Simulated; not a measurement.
Values are calculated unless marked as measured or tabulated.
All-electron atom: Lr II in [Rn] 5f14 7s2 (the NIST ground configuration). Level of theory: non-relativistic Kohn-Sham, LDA (Slater exchange, Perdew-Wang correlation), spin-polarised, spherical densities, point nucleus; relativity is left out, which matters for an element this heavy (a radial shooting solver on a logarithmic mesh with Libxc functionals).

Unscreened Slater integrals over Kohn-Sham orbitals (eV). They are taken over the spin-up orbitals.

| integral | value |
|---|---|
| F0(7s,7s) | 6.5678 |
| F0(7s,5f) | 8.4725 |
| G3(7s,5f) | 0.29869 |
| F0(7s,6p) | 8.0996 |
| G1(7s,6p) | 0.57489 |
| F0(7s,6s) | 8.1958 |
| G0(7s,6s) | 0.33848 |
| F0(5f,5f) | 26.826 |
| F2(5f,5f) | 13.421 |
| F4(5f,5f) | 8.8238 |
| F6(5f,5f) | 6.5057 |
| F0(5f,6p) | 18.072 |
| F2(5f,6p) | 6.8727 |
| G2(5f,6p) | 3.4024 |
| G4(5f,6p) | 2.6506 |
| F0(5f,6s) | 19.730 |
| G3(5f,6s) | 3.8659 |
| F0(6p,6p) | 15.213 |
| F2(6p,6p) | 8.3278 |
| F0(6p,6s) | 16.037 |
| G1(6p,6s) | 11.058 |
| F0(6s,6s) | 17.046 |

Time and hardware: the calculation behind this needed 0.27 s of wall time on one thread (processor not recorded).
